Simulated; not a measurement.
Results of a calculation; reference values are marked as such.
All-electron atom: Mg+ in [He] 2s2 2p4 3s1 3d2 (not the ground configuration). Level of theory: Dirac Kohn-Sham, PBEsol, spin-unpolarised, spherical densities, finite nucleus; open shells are shared between the two j in proportion to 2j + 1; Fermi nuclear charge, rms radius 3.057 fm (a radial shooting solver on a logarithmic mesh with Libxc functionals).

Spin-orbit splittings of the eigenvalues, e(l+1/2) - e(l-1/2), with zeta = 2 splitting/(2l+1) and mean radii in bohr:

| shell | occ. | splitting (eV) | zeta (eV) | <r> j=l-1/2 | <r> j=l+1/2 |
|---|---|---|---|---|---|
| 2p | 4 | 0.3540 | 0.2360 | 0.6106 | 0.6123 |
| 3d | 2 | 0.001274 | 0.0005097 | 3.281 | 3.282 |

Time and hardware: the run behind this needed 0.06 s on one thread (processor not recorded).
